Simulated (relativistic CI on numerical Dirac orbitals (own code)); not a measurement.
## Cf²⁺ (5f10) in a crystal field

Calculated by Dirac-Coulomb-Breit CI, KLI orbitals optimised for each configuration, QED by a radiative potential, valence Slater integrals scaled by 0.85, one configuration in a parametric crystal field (own radial code).

Field parameters in Wybourne normalisation; cubic f-shell fields have B⁴₄ = √(5/14) B⁴₀ and B⁶₄ = −√(7/2) B⁶₀. The field is a parameter set, without covalency.

S and J are read from ⟨S²⟩ = S(S + 1) and ⟨J²⟩ = J(J + 1) of each level; they are not fictitious spins.

C2v, B20 = 1180, B22 = -230, B40 = -730, B42 = -140, B44 = 250, B60 = 940, B62 = -300, B64 = 580, B66 = -640 cm⁻¹, the lowest 16 levels:

| E (cm⁻¹) | Degeneracy | S | J |
| --- | --- | --- | --- |
| 0.0 | 1 | 1.82 | 8.00 |
| 20.4 | 1 | 1.82 | 8.00 |
| 58.3 | 1 | 1.81 | 8.00 |
| 74.3 | 1 | 1.81 | 8.00 |
| 76.0 | 1 | 1.81 | 8.00 |
| 127 | 1 | 1.81 | 8.00 |
| 147 | 1 | 1.81 | 8.00 |
| 180 | 1 | 1.81 | 8.00 |
| 183 | 1 | 1.81 | 8.00 |
| 247 | 1 | 1.81 | 8.00 |
| 309 | 1 | 1.81 | 8.00 |
| 333 | 1 | 1.81 | 8.00 |
| 373 | 1 | 1.81 | 8.00 |
| 396 | 1 | 1.80 | 8.00 |
| 396 | 1 | 1.80 | 8.00 |
| 442 | 1 | 1.80 | 8.00 |

D3d, B20 = -250, B40 = -1650, B43 = -1070, B60 = 510, B63 = 900, B66 = 370 cm⁻¹, the lowest 16 levels:

| E (cm⁻¹) | Degeneracy | Irrep | S | J |
| --- | --- | --- | --- | --- |
| 0.0 | 2 | E | 1.82 | 8.00 |
| 19.0 | 2 | E | 1.82 | 8.00 |
| 58.7 | 1 | A1 | 1.81 | 8.00 |
| 80.9 | 1 | A2 | 1.81 | 8.00 |
| 188 | 1 | A2 | 1.81 | 8.00 |
| 203 | 1 | A1 | 1.81 | 8.00 |
| 243 | 2 | E | 1.81 | 8.00 |
| 265 | 2 | E | 1.81 | 8.00 |
| 367 | 2 | E | 1.80 | 8.00 |
| 403 | 2 | E | 1.80 | 8.00 |
| 430 | 1 | A1 | 1.80 | 8.00 |
| 8989 | 2 | E | 1.92 | 6.99 |
| 9000 | 2 | E | 1.92 | 7.00 |
| 9009 | 1 | A2 | 1.92 | 6.99 |
| 9019 | 1 | A1 | 1.92 | 6.99 |
| 9080 | 2 | E | 1.91 | 6.97 |

C2v, B20 = -1000, B22 = -270, B40 = -420, B42 = 700, B44 = 850, B60 = 440, B62 = 510, B64 = -690, B66 = -890 cm⁻¹, the lowest 16 levels:

| E (cm⁻¹) | Degeneracy | S | J |
| --- | --- | --- | --- |
| 0.0 | 1 | 1.82 | 8.00 |
| 1.5 | 1 | 1.82 | 8.00 |
| 138 | 1 | 1.82 | 8.00 |
| 171 | 1 | 1.81 | 8.00 |
| 173 | 1 | 1.81 | 8.00 |
| 283 | 1 | 1.81 | 8.00 |
| 315 | 1 | 1.81 | 8.00 |
| 362 | 1 | 1.81 | 8.00 |
| 382 | 1 | 1.81 | 8.00 |
| 384 | 1 | 1.81 | 8.00 |
| 424 | 1 | 1.81 | 8.00 |
| 428 | 1 | 1.81 | 8.00 |
| 445 | 1 | 1.81 | 8.00 |
| 499 | 1 | 1.80 | 8.00 |
| 519 | 1 | 1.80 | 8.00 |
| 540 | 1 | 1.80 | 8.00 |

D3h, B20 = 400, B40 = -100, B60 = -740, B66 = 140 cm⁻¹, the lowest 16 levels:

| E (cm⁻¹) | Degeneracy | S | J |
| --- | --- | --- | --- |
| 0.0 | 2 | 1.81 | 8.00 |
| 52.9 | 1 | 1.81 | 8.00 |
| 64.3 | 1 | 1.81 | 8.00 |
| 94.4 | 1 | 1.81 | 8.00 |
| 98.2 | 2 | 1.81 | 8.00 |
| 142 | 2 | 1.81 | 8.00 |
| 161 | 2 | 1.81 | 8.00 |
| 165 | 2 | 1.81 | 8.00 |
| 176 | 1 | 1.81 | 8.00 |
| 215 | 2 | 1.81 | 8.00 |
| 218 | 1 | 1.81 | 8.00 |
| 8963 | 1 | 1.92 | 7.00 |
| 8963 | 1 | 1.92 | 7.00 |
| 8976 | 2 | 1.92 | 7.00 |
| 8980 | 2 | 1.92 | 6.99 |
| 9008 | 2 | 1.92 | 7.00 |

Oh, B40 = -3550, B60 = 390 cm⁻¹, the lowest 16 levels:

```
E (cm⁻¹)  Degeneracy  Irrep     S     J
     0.0           3     T2  1.82  8.00
    27.0           2      E  1.82  8.00
    74.1           3     T1  1.82  8.00
     351           3     T2  1.81  7.99
     441           2      E  1.80  8.00
     469           3     T1  1.80  8.00
     505           1     A1  1.80  7.99
    8901           3     T1  1.91  6.95
    8989           2      E  1.92  6.98
    9023           3     T2  1.92  6.99
    9086           1     A2  1.92  6.99
    9256           3     T2  1.91  6.99
    9288           3     T1  1.91  6.99
   10502           3     T2  1.46  5.18
   10711           3     T1  1.46  5.11
   10800           2      E  1.45  5.02
```

The next free-ion level lies 8873 cm⁻¹ above the lowest; the field splits the ground level into components whose J stays near 8 as long as their spread is small against that gap.

Levels of this model without a field, named by their leading LS term: 5I_8 0, 5I_7 8873, 3G_5 10617, 5I_6 11988, 3D_2 12940, 5I_4 16532, 5I_5 16662, 5F_4 17343 cm⁻¹.
